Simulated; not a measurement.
A set of 12 reactions (redistribution), with CCSD(T)/CBS values in kJ/mol:

| reaction | ΔE |
| --- | --- |
| `CCB(O)OC` + `C[O][Ti]([OH])([O]C)[O]C` → `CCB(O)O` + `C[O][Ti]([O]C)([O]C)[O]C` | -9.0 |
| `O[SiH2]/C(O)=C/S` + `O[SiH2]C[TeH]` → `O[SiH2]C[SiH2]O` + `O/C([TeH])=C\S` | -7.4 |
| `C[N]1[CH2][GeH2]1` + `[OH][Ga]([F])[O][SiH3]` → `C[N]1[CH2][GeH]1[OH]` + `[F][GaH][O][SiH3]` | 22.7 |
| `C=[N][AlH][SiH3]` + `CCOB(F)Cl` → `FB(Cl)O[SiH3]` + `C=[N][AlH][CH2]C` | -136.2 |
| `O[SiH2]/C=C/[SeH]` + `CC[SiH2][SiH3]` → `CC[SiH2][SeH]` + `O[SiH2]/C=C/[SiH3]` | -98.4 |
| `O[SiH2]SS` + `[OH][Mo]([Cl])([Cl])([Cl])([Cl])[Cl]` → `SS[SiH2]Cl` + `[OH][Mo]([OH])([Cl])([Cl])([Cl])[Cl]` | -5.0 |
| `[CH3][AlH][SiH2][AlH2]` + `C[SiH2]CSS` → `C[SiH2]C[S][AlH2]` + `[CH3][AlH][SiH2]S` | -149.6 |
| 2 `[SiH3][GeH2][SiH2][SiH2][GeH3]` → `[SiH3][GeH2][GeH2][SiH2][SiH2][GeH3]` + `[SiH3][SiH2][SiH2][GeH3]` | 0.2 |
| `CC[SiH]([SiH3])Cl` + `N[SiH2]C(F)[SiH3]` → `CC[SiH](N)[SiH3]` + `FC([SiH3])[SiH2]Cl` | 14.7 |
| `[CH3][AlH][SiH2][AlH2]` + `C[CH2][GeH3]` → `[CH3][AlH][SiH3]` + `C[CH]([AlH2])[GeH3]` | 23.2 |
| `[NH2][AlH][Cl]` + `[AlH2][CH2][SiH3]` → `[NH2][Al]([Cl])[CH2][SiH3]` + `[AlH3]` | -0.9 |
| `Cl[Si](Cl)(Br)Br` + `OB(Cl)Cl` → `O[Si](Cl)(Br)Br` + `ClB(Cl)Cl` | 40.1 |

Computed with an electronic-structure code on PBE0-D4/def2-TZVP structures; ΔE is electronic, products minus reactants. CCSD(T)/CBS adds triple-zeta CCSD(T) − MP2 to the extrapolated MP2 energy (def2 sets, frozen cores). This one scheme is used for every species. Double bonds are as drawn, so ΔE can hold a change between cis and trans. DFT in def2-TZVPP. B3LYP here is the variant with VWN-RPA as its local correlation; programs differ in this. def2 core potentials past Kr. For Br, Ga, Ge, Mo, Se, Te, Ti outer-core shells are correlated without core-valence functions, which leaves a few kJ/mol of doubt a bond. Scalar relativity is left out up to krypton. One conformer a species, not always the lowest.

Task: Give the mean, mean absolute and largest difference (level minus CCSD(T)/CBS, kJ/mol) for: PBE-D4, r2SCAN-D4, PBE0-D4, B3LYP-D4, ωB97X-V, ωB97M-V, B2PLYP, B3LYP, HF/def2-TZVPP, MP2/def2-TZVPP, SCS-MP2/def2-TZVPP, CCSD/def2-TZVPP, HF/CBS(def2), CCSD/CBS(def2). (Best estimate.)

Result: Computed: 
```json
{"level": "PBE-D4", "mean": "6.5", "mean absolute": "8.6", "largest": "27.9"}
{"level": "r2SCAN-D4", "mean": "2.2", "mean absolute": "4.0", "largest": "10.2"}
{"level": "PBE0-D4", "mean": "4.1", "mean absolute": "5.6", "largest": "18.9"}
{"level": "B3LYP-D4", "mean": "1.8", "mean absolute": "3.8", "largest": "12.2"}
{"level": "ωB97X-V", "mean": "-0.3", "mean absolute": "3.7", "largest": "-14.3"}
{"level": "ωB97M-V", "mean": "-2.1", "mean absolute": "3.0", "largest": "-8.3"}
{"level": "B2PLYP", "mean": "0.9", "mean absolute": "2.4", "largest": "9.0"}
{"level": "B3LYP", "mean": "2.5", "mean absolute": "3.8", "largest": "13.0"}
{"level": "HF/def2-TZVPP", "mean": "-2.8", "mean absolute": "5.4", "largest": "-13.1"}
{"level": "MP2/def2-TZVPP", "mean": "-1.7", "mean absolute": "4.7", "largest": "14.8"}
{"level": "SCS-MP2/def2-TZVPP", "mean": "-1.6", "mean absolute": "3.1", "largest": "-9.2"}
{"level": "CCSD/def2-TZVPP", "mean": "-0.4", "mean absolute": "1.6", "largest": "-6.2"}
{"level": "HF/CBS(def2)", "mean": "-2.9", "mean absolute": "5.3", "largest": "-15.8"}
{"level": "CCSD/CBS(def2)", "mean": "-0.9", "mean absolute": "1.5", "largest": "-6.1"}
```

The largest T1 diagnostic in the set is 0.028, for `[OH][Mo]([Cl])([Cl])([Cl])([Cl])[Cl]` (customary mark 0.02).

CCSD(T)/CBS is a level of theory with its own doubt, and the functionals carry their triple-zeta basis error, so these figures describe this set and don't rank the functionals.

Wall times of runs on species here (4 to 21 atoms): PBE-D4/def2-TZVPP single point (46 runs), 0.4 to 13 s each on 2 to 8 threads, plus one NVIDIA H100 GPU for 11 of the runs; r2SCAN-D4/def2-TZVPP single point (46 runs), 0.85 to 17 s each on 2 to 8 threads, plus one NVIDIA H100 GPU for 11 of the runs; B97M-V/def2-TZVPP single point (28 runs), 1 to 17 s each on 2 to 8 threads, plus one NVIDIA H100 GPU for 7 of the runs; wB97X-V/def2-TZVPP single point (46 runs), 1.3 to 28 s each on 2 to 8 threads, plus one NVIDIA H100 GPU for 11 of the runs; PBE0-D4/def2-TZVP relaxation (46 runs), 1.1 s to 3.9 min each on 2 to 8 threads, plus one NVIDIA H100 GPU for 12 of the runs; PBE0-D4/def2-TZVP vibrational analysis (24 runs), 6 s to 4.5 min each on 2 to 8 threads, plus one NVIDIA H100 GPU for 4 of the runs. They ran on various AMD EPYC, Arm Neoverse and Intel Xeon processors (where recorded). Some hosts and some GPUs were shared, so the times are rough. The program was a development build.
